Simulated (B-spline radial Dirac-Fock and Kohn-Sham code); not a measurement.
# Magnetic form factor of the 6d shell of Ac

System: neutral actinium, configuration 1s2 2s2 2p6 3s2 3p6 3d10 4s2 4p6 4d10 4f14 5s2 5p6 5d10 6s2 6p6 6d3 (an excited configuration).

The computed values come from a radial B-spline solver: relativistic Hartree-Fock (Dirac-Fock) wave functions, averaged over the configuration. ⟨j_K⟩ is the integral of the 6d radial density with the spherical Bessel function j_K(4πsr), s = sin θ/λ.

```
s (Å⁻¹)     ⟨j0⟩     ⟨j2⟩     ⟨j4⟩
      0   1.0000   0.0000   0.0000
   0.05   0.7125   0.1051   0.0069
    0.1   0.2810   0.2048   0.0487
   0.15   0.0524   0.1862   0.0901
    0.2  -0.0207   0.1236   0.1020
   0.25  -0.0271   0.0666   0.0917
    0.3  -0.0139   0.0280   0.0719
   0.35  -0.0001   0.0066   0.0509
    0.4   0.0087  -0.0027   0.0327
   0.45   0.0122  -0.0047   0.0188
    0.5   0.0120  -0.0032   0.0092
    0.6   0.0068   0.0023   0.0000
    0.7   0.0015   0.0056  -0.0012
    0.8  -0.0012   0.0059   0.0004
    0.9  -0.0016   0.0045   0.0023
      1  -0.0009   0.0026   0.0034
    1.1   0.0002   0.0011   0.0036
    1.2   0.0010   0.0001   0.0032
    1.4   0.0017  -0.0005   0.0017
    1.6   0.0013   0.0000   0.0005
```

Radial moments of the shell: ⟨r²⟩ = 19.08, ⟨r⁴⟩ = 747.2, ⟨r⁶⟩ = 52680 in powers of bohr.
